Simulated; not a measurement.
Reactions of CH6BClSi (`CB[SiH2]Cl`).

Program: an electronic-structure code. Geometries: PBE0-D4/def2-TZVP. ΔE: electronic, gas phase. CBS: MP2 limit from def2 TZ/QZ plus the TZ coupled-cluster correction, frozen cores. This one scheme is used for every species. One conformer a species, not always the lowest.

**Question.** Order these by ΔE at CCSD(T)/CBS, lowest first. (Best estimate.)
A. `CB[SiH2]Cl` + `C=CN[SiH2]Cl` → `C=CN([SiH2]Cl)[SiH2]Cl` + `BC`
B. `CB[SiH2]Cl` + NH₃ → `CBN` + `[SiH3]Cl`
C. `CB[SiH2]Cl` + `CF` → `CBCF` + `[SiH3]Cl`
D. `CB[SiH2]Cl` + `BC[SiH3]` → `BC` + `BC([SiH3])[SiH2]Cl`
E. `CB[SiH2]Cl` + `B[SiH2]C` → `B[SiH2]Cl` + `B[SiH](C)C`
F. `CB[SiH2]Cl` + `C=CCN[SiH3]` → `CB[SiH]([SiH3])Cl` + `C=CCN`
G. `CB[SiH2]Cl` + `C=N` → `C=N[SiH2]Cl` + `BC`

**Answer.** B (-158.0 kJ/mol), A (-76.6 kJ/mol), G (-67.9 kJ/mol), D (-40.0 kJ/mol), C (-21.5 kJ/mol), E (+12.4 kJ/mol), F (+40.4 kJ/mol).

Largest T1 diagnostic: 0.012, for `C=N[SiH2]Cl`.

Wall-clock times of runs on species here: PBE0-D4/def2-TZVP vibrational analysis (16 runs), 7.5 s to 4.2 min each. They ran on 2 to 4 threads of various AMD EPYC, Arm Neoverse and Intel Xeon processors (where recorded), plus one NVIDIA H100 GPU for one of the runs. Some shared hosts and GPUs; development build.
